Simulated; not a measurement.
Start from `C=C[SiH](O)O` and change one atom or group to get `C=C[SiH](O)O[SiH2]O`.

PBE0-D4/def2-TZVP geometries, multiplicity 1. Each molecule was computed in one conformer, which needn't be the lowest.

| property | `C=C[SiH](O)O` |
| --- | --- |
| HOMO energy (PBE/def2-TZVPP) / eV | -6.88 |
| size of the dipole moment (B3LYP/def2-TZVPP) / D | 0.95 |
| HOMO energy (PBE0/def2-TZVPP) / eV | -8.04 |
| HOMO–LUMO gap (PBE/def2-TZVPP) / eV | 5.32 |
| HOMO–LUMO gap (ωB97M-V/def2-TZVPP) / eV | 11.76 |
| HOMO–LUMO gap (B3LYP/def2-TZVPP) / eV | 7.00 |

Task: Give the same properties after the change, and the shifts. (An estimate is asked.)

Result: the program gave:
| property | `C=C[SiH](O)O[SiH2]O` | shift |
| --- | --- | --- |
| HOMO energy (PBE/def2-TZVPP) / eV | -6.92 | -0.04 |
| size of the dipole moment (B3LYP/def2-TZVPP) / D | 1.50 | 0.55 |
| HOMO energy (PBE0/def2-TZVPP) / eV | -8.20 | -0.16 |
| HOMO–LUMO gap (PBE/def2-TZVPP) / eV | 5.19 | -0.13 |
| HOMO–LUMO gap (ωB97M-V/def2-TZVPP) / eV | 11.73 | -0.03 |
| HOMO–LUMO gap (B3LYP/def2-TZVPP) / eV | 7.01 | 0.01 |

Dipoles are sizes alone; their direction can turn.

B3LYP here is the variant with VWN-RPA as its local correlation; programs differ in this.

Positive LUMOs are unbound, so they and the gaps depend on the basis.

Wall-clock times of runs on species here (11 to 15 atoms): PBE0-D4/def2-TZVPP single point (2 runs), 2.5 to 6.5 s each on 2 to 4 threads, plus one NVIDIA H100 GPU for one of the runs; PBE0-D4/def2-TZVP vibrational analysis, 2.1 min on 4 threads. They ran on AMD EPYC 7R13 or Arm Neoverse V2. The hosts and some GPUs were shared, and the program was a development build.
